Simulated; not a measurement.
Task: The mean radii <r> (bohr) of the occupied orbitals of an atom or ion are listed with their occupations. Calculated with a radial shooting solver on a logarithmic mesh with Libxc functionals: scalar-relativistic Kohn-Sham, PBEsol, spin-polarised, spherical densities, point nucleus.

orbital  occ.      <r>
1s up       1  0.01299
1s down     1  0.01299
2s up       1  0.05453
2s down     1  0.05453
2p up       3  0.05132
2p down     3  0.05132
3s up       1   0.1408
3s down     1   0.1408
3p up       3   0.1459
3p down     3   0.1459
3d up       5   0.1329
3d down     5   0.1329
4s up       1   0.3039
4s down     1   0.3039
4p up       3   0.3289
4p down     3   0.3289
4d up       5   0.3407
4d down     5   0.3406
4f up       7   0.3339
4f down     7   0.3338
5s up       1   0.6264
5s down     1   0.6248
5p up       3   0.7077
5p down     3   0.7054
5d up       5   0.8261
5d down     5   0.8230
6s up       1    1.381
6s down     1    1.394
6p up       3    1.732
6p down     3    1.761
5f up       7    1.327
7s up       1    3.636

Name the element and its charge. Open shells, if any, are filled with parallel spins first.

Result: Z = 95, americium, charge +1: Am+ in [Rn] 5f7 7s1. The 1s radius gives Z: for a bare nucleus <r> = (2 gamma + 1)/(2Z) with gamma = sqrt(1 - (Z/c)^2), 0.01285 bohr for Z = 95, and screening makes it slightly larger (0.01299 here). The occupations add up to 94, and the charge is Z minus that.

The calculation behind this took 0.55 s (wall time) on one thread of Arm Neoverse N1. The host was shared with other jobs, which can slow a run.
